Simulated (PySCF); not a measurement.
# TDDFT excited states: C8H10OSi2

C8H10OSi2.
Cartesian coordinates in Å at the PBE0-D3(BJ)/def2-SVP level; atoms count from 1:
```xyz
21
C8H10OSi2 angstrom
Si     3.7212    0.5023   -0.7731
O      2.0445    0.5937   -0.7954
C      1.1394   -0.2076   -0.1897
C      1.5076   -1.3267    0.5675
C      0.5373   -2.1232    1.1709
C     -0.8197   -1.8200    1.0300
C     -1.1976   -0.7107    0.2800
C     -0.2205    0.1036   -0.3344
C     -0.7341    1.2503   -1.1014
C     -2.0738    1.4182   -1.1483
Si    -2.8675    0.0431   -0.1596
H      4.1773    1.6590   -1.5853
H      4.1857   -0.7823   -1.3756
H      4.2321    0.6013    0.6262
H      2.5653   -1.5782    0.6860
H      0.8482   -2.9912    1.7574
H     -1.5691   -2.4550    1.5090
H     -0.0182    1.9129   -1.5971
H     -2.5306    2.2442   -1.6971
H     -3.7429   -0.8697   -0.9585
H     -3.6497    0.5018    1.0302
```

Computed with TDDFT B3LYP/def2-SVPD, vertical, gas phase, core orbitals frozen in the response in PySCF 2.14.0, density-fitted response routines.

Q: What does the calculation give for the low-lying excited states?

A: 

| state | E (eV) | λ (nm) | f | main configurations (H = HOMO, L = LUMO) |
| --- | --- | --- | --- | --- |
| S1 | 4.00 | 310.1 | 0.119 | H→L (90%) |
| S2 | 4.56 | 272.0 | 0.015 | H-1→L (87%) |
| S3 | 5.30 | 234.1 | 0.0007 | H→L+2 (97%) |
| S4 | 5.33 | 232.8 | 0.283 | H→L+1 (78%), H-1→L (8%) |
| S5 | 5.67 | 218.8 | 0.0005 | H-3→L (80%), H→L+3 (9%) |
| S6 | 5.71 | 217.3 | 0.0003 | H→L+3 (70%), H→L+4 (15%), H-3→L (13%) |
| S7 | 5.88 | 210.8 | 0.060 | H→L+5 (46%), H-1→L+1 (39%) |
| S8 | 5.89 | 210.5 | 0.0018 | H→L+4 (68%), H→L+3 (15%) |
| S9 | 5.98 | 207.4 | 0.0003 | H-1→L+2 (82%) |
| S10 | 5.99 | 206.8 | 0.0047 | H-4→L (85%) |

Triplets (Tamm–Dancoff): T1 2.89 eV, H→L (85%), H-1→L (8%); T2 3.75 eV, H-1→L (77%), H→L (10%); T3 4.11 eV, H→L+1 (79%), H-1→L+1 (9%); T4 4.50 eV, H-2→L (33%), H-1→L+1 (28%), H→L+5 (22%).

The lowest singlet lies at 4.00 eV (310 nm, ultraviolet) and is of moderate strength; its leading configuration is HOMO→LUMO (90%). The most intense listed level is S4 at 5.33 eV (233 nm, f = 0.283), 1.33 eV above S1. S7/S8 lie within about 0.01 eV of each other. Löwdin shares by element: HOMO carbon 56% or more (atoms not listed hold the other 44%); LUMO carbon 55% or more (atoms not listed hold the other 45%). Orbital energies (eV): HOMO-3 -8.47, HOMO-2 -8.40, HOMO-1 -6.85, HOMO -6.19, LUMO -1.62, LUMO+1 -0.49, LUMO+2 -0.17. Weighted by f, the mean energy of these states is 5.05 eV. The listed states span 2.00 eV, and the widest gap between neighbours is 0.74 eV (S2 to S3). The window holds the lowest 10 singlets.

One conformer stands for the species.

The TDDFT B3LYP/def2-SVPD run behind this (21 atoms in its input) took 2.1 min on one thread of Arm Neoverse V1, with a peak memory of 1.3 GiB. The host was shared with other jobs.
